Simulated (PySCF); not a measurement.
Isomers of C9H16O, from PBE0-D3(BJ)/def2-SVP geometry optimisation, gas phase (PySCF). One conformer each, no zero-point energy, no frequencies.

Problem. Which is lowest in electronic energy at this level?
A. `[CH3:1][CH2:2][O:3][C@H:4]1[CH2:5][CH2:6][CH2:7][C:8]12[CH2:9][CH2:10]2` with C1–C2–O3–C4 177°, C2–O3–C4–C5 81°, O3–C4–C5–C6 81°, C4–C5–C6–C7 44°, C5–C6–C7–C8 -34°, C6–C7–C8–C9 -131°: A = 1989, B = 972.3, C = 766.9 MHz, dipole 1.02 D
B. `[CH3:1][O:2][C@:3]12[CH2:4][CH2:5][CH2:6][C@H:7]1[CH2:8][CH2:9][CH2:10]2` with C1–O2–C3–C4 -58°, O2–C3–C4–C5 -143°, C3–C4–C5–C6 41°, C4–C5–C6–C7 -40°, C5–C6–C7–C8 -94°: A = 1720, B = 1409, C = 1002 MHz, dipole 1.06 D
C. `[CH3:1][CH2:2][C:3](=[O:4])[C@@H:5]1[CH2:6][CH2:7][C@@H:8]([CH3:9])[CH2:10]1` with C1–C2–C3–O4 -11°, C2–C3–C5–C6 -75°, C3–C5–C6–C7 -134°, C5–C6–C7–C8 34°, C6–C7–C8–C9 -168°, C7–C8–C10–C5 35°: A = 3094, B = 696.9, C = 630.2 MHz, dipole 2.47 D
D. `[CH3:1][O:2][C@@H:3]1[CH2:4][CH2:5][C@H:6]2[CH2:7][CH2:8][C@@H:9]1[CH2:10]2` with C1–O2–C3–C4 -170°: A = 2318, B = 1133, C = 1012 MHz, dipole 1.04 D
E. `[CH3:1][CH2:2][CH2:3][C@:4]12[CH2:5][CH2:6][C@H:7]([CH2:8][CH2:9]1)[O:10]2` with C1–C2–C3–C4 180°, C2–C3–C4–C5 65°: A = 2944, B = 820.9, C = 773.4 MHz, dipole 1.42 D

Solution. C. That is `CCC(=O)[C@@H]1CC[C@@H](C)C1`, 4.7 kcal/mol below the next.

```json
{"SMILES": "CCC(=O)[C@@H]1CC[C@@H](C)C1", "mapped SMILES": "[CH3:1][CH2:2][C:3](=[O:4])[C@@H:5]1[CH2:6][CH2:7][C@@H:8]([CH3:9])[CH2:10]1", "E (Eh)": "-427.03798", "relative (kcal/mol)": "0.0", "relative (kJ/mol)": "0.0", "dipole (D)": "2.47"}
{"SMILES": "CCC[C@]12CC[C@H](CC1)O2", "mapped SMILES": "[CH3:1][CH2:2][CH2:3][C@:4]12[CH2:5][CH2:6][C@H:7]([CH2:8][CH2:9]1)[O:10]2", "E (Eh)": "-427.03048", "relative (kcal/mol)": "4.7", "relative (kJ/mol)": "19.7", "dipole (D)": "1.42"}
{"SMILES": "CO[C@@H]1CC[C@H]2CC[C@@H]1C2", "mapped SMILES": "[CH3:1][O:2][C@@H:3]1[CH2:4][CH2:5][C@H:6]2[CH2:7][CH2:8][C@@H:9]1[CH2:10]2", "E (Eh)": "-427.02844", "relative (kcal/mol)": "6.0", "relative (kJ/mol)": "25.1", "dipole (D)": "1.04"}
{"SMILES": "CO[C@]12CCC[C@H]1CCC2", "mapped SMILES": "[CH3:1][O:2][C@:3]12[CH2:4][CH2:5][CH2:6][C@H:7]1[CH2:8][CH2:9][CH2:10]2", "E (Eh)": "-427.02635", "relative (kcal/mol)": "7.3", "relative (kJ/mol)": "30.5", "dipole (D)": "1.06"}
{"SMILES": "CCO[C@H]1CCCC12CC2", "mapped SMILES": "[CH3:1][CH2:2][O:3][C@H:4]1[CH2:5][CH2:6][CH2:7][C:8]12[CH2:9][CH2:10]2", "E (Eh)": "-426.99200", "relative (kcal/mol)": "28.9", "relative (kJ/mol)": "120.7", "dipole (D)": "1.02"}
```

As drawn, the lowest has a C=O bond, which the highest lacks; the highest has a three-membered ring and a quaternary carbon, which the lowest lacks.

Run times: 5 timed runs behind this (PBE0-D3(BJ)/def2-SVP geometry optimisation; inputs of 26 atoms) took 2.1 to 7.5 min of wall time each (median 2.3 min), on one thread of AMD EPYC or Intel Xeon 6975P-C (where recorded). Some hosts were shared, so the times are rough.
